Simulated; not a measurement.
Valence configurations of neutral bohrium (all share [Rn]). Calculated with a radial shooting solver on a logarithmic mesh with Libxc functionals: scalar-relativistic Kohn-Sham, PBEsol, spin-unpolarised, spherical densities, finite nucleus; Fermi nuclear charge, rms radius 5.97 fm (estimated from 0.836 A^(1/3) + 0.57 fm). Energies are relative to 5f14 6d5 7s2; eigenvalues in eV.

valence               E (eV)    e(5f)    e(6d)   e(7p)    e(7s)
5f14 6d5 7s2           0.000  -36.188   -4.462       -   -7.318
5f14 6d6 7s1           2.992  -34.955   -3.800       -   -6.934
5f14 6d4 7s2 7p1       4.120  -39.751   -7.059  -2.171   -9.238
5f14 6d7               6.239  -33.905   -3.258       -        -
5f14 6d5 7s1 7p1       6.473  -38.271   -6.245  -2.054   -8.777
5f14 6d6 7p1           9.156  -36.942   -5.522  -1.960        -
5f13 6d5 7s2 7p1      39.253  -45.528   -8.103  -2.182   -9.573
5f13 6d5 7s1.5 7p1.5  43.008  -46.527   -8.947  -2.595  -10.226
5f13 6d3 7s2 7p3      54.516  -53.000  -13.314  -3.960  -13.034
5f12 6d7 7s2          73.111  -47.401   -6.140       -   -7.723

NIST lists [Rn] 5f14 6d5 7s2 as the ground configuration; this level of theory agrees among the configurations tried. The energies are those of spherical spin-averaged densities, not of single terms.

Cost: 10 timed runs behind this took 0.1 to 0.11 s of wall time each (median 0.11 s), on one thread (processor not recorded).
